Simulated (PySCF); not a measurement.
Someone meant to run WB97X/def2-SV(P) run with PySCF on C2H4I (SMILES C[CH]I), doublet, geometry from GFN2-xTB (core potentials on I).

Here is a job for PySCF.
```python
from pyscf import gto, scf, dft

mol = gto.Mole()
mol.atom = '''
    C    -2.394361    0.280555    0.618294
    C    -1.044859    0.872309    0.612528
    I     0.562676   -0.174549   -0.186146
    H    -3.017663    0.802578    1.344775
    H    -2.888038    0.370817   -0.358207
    H    -2.362735   -0.778850    0.868952
    H    -0.918050    1.939375    0.625264
'''
mol.basis = 'def2-sv(p)'
mol.ecp = {'I': 'def2-sv(p)'}
mol.charge = 0
mol.spin = 2
mol.verbose = 5
mol.build()

mf = dft.UKS(mol)
mf.xc = 'wb97x'
mf.kernel()
```

It wrote (shortened):

```
Traceback (most recent call last):
  File "input.py", line 18, in <module>
  File "site-packages/pyscf/gto/mole.py", line 2604, in build
  File "site-packages/pyscf/gto/mole.py", line 2392, in nelec
RuntimeError: Electron number 41 and spin 2 are not consistent
Note mol.spin = 2S = Nalpha - Nbeta, not 2S+1
```

Task: Find the mistake and give the fix.

Result: spin was given the multiplicity 2S+1, but PySCF reads 2S. The program stops before any SCF cycle: `RuntimeError: Electron number 41 and spin 2 are not consistent`. Mend: spin=1.
```diff
 mol.charge = 0
-mol.spin = 2
+mol.spin = 1
 mol.build()
```
The mended run converges to -376.21299 Eh.
